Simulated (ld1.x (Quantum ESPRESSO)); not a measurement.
## Pt: excitation energies, all-electron against ultrasoft

ld1.x (Quantum ESPRESSO) 7.5 input, shortened:

```
&input
   title='Pt', zed=78., rel=1, dft='PBESOL', iswitch=3,
   config='[Xe] 4f14 5d8 6s2 6p0'
 /
 &inputp
   pseudotype=3, tm=.true., lloc=-1, rcloc=1.60,
   nlcc=.true., rcore=1.35,
   which_augfun='PSQ', rmatch_augfun=0.95
 /
6
5S  1  0   2.00   0.00  1.30  1.40  0.0
6S  2  0   2.00   0.00  1.30  1.40  0.0
5P  2  1   6.00   0.00  1.60  1.80  0.0
6P  3  1   0.00   0.00  1.60  1.80  0.0
5D  3  2   8.00   0.00  1.20  1.55  0.0
5D  3  2   0.00   1.20  1.20  1.55  0.0
 &test
   configts(1)='5s2 5p6 5d8 6s2 6p0'
 /
```

Energies are relative to the spin-unpolarised reference configuration 5s2 5p6 5d8 6s2 6p0; without spin polarisation the order of configurations can differ from experiment.

Its overlap operator is not positive definite in a basis up to 400 Ry (lowest eigenvalue s -62.45, p -0.16, d -0.82), so the file is unfit for use: the generalised eigenproblem breaks down once the basis is large enough, and its test numbers describe a broken file.

```json
{"valence configuration": "5s2 5p6 5d9 6s1 6p0", "charge": "0", "ΔE all-electron (eV)": "-0.988", "error AE − PS (meV)": "-2.6"}
{"valence configuration": "5s2 5p6 5d9 6s0 6p0", "charge": "+1", "ΔE all-electron (eV)": "8.237", "error AE − PS (meV)": "-3.1"}
{"valence configuration": "5s2 5p6 5d8 6s0 6p0", "charge": "+2", "ΔE all-electron (eV)": "28.234", "error AE − PS (meV)": "-7.3"}
{"valence configuration": "5s2 5p6 5d8 6s1 6p0", "charge": "+1", "ΔE all-electron (eV)": "10.213", "error AE − PS (meV)": "-3.1"}
{"valence configuration": "5s1 5p6 5d9 6s1 6p0", "charge": "+1", "ΔE all-electron (eV)": "107.579", "error AE − PS (meV)": "+12"}
{"valence configuration": "5s2 5p6 5d6 6s0 6p0", "charge": "+4", "ΔE all-electron (eV)": "106.165", "error AE − PS (meV)": "-30"}
{"valence configuration": "5s2 5p6 5d9 6s0.5 6p0", "charge": "+0.5", "ΔE all-electron (eV)": "2.724", "error AE − PS (meV)": "-2.7"}
```

Levels in the configuration 5s2 5p6 5d9 6s0.5 6p0:

| level | all-electron (eV) | pseudo (eV) |
| --- | --- | --- |
| 5s | -105.846 | -105.817 |
| 5p | -60.033 | -60.011 |
| 5d | -10.115 | -10.115 |
| 6s | -9.195 | -9.192 |

ld1.x printed “convergence not achieved” for 7 of the counted tests; their residual had stalled under 1e-8, short of the target of 1e-14.

The ghost test of this file was not conclusive.

Cost: the calculation behind this took 7.1 s (wall time) on one thread (processor not recorded).
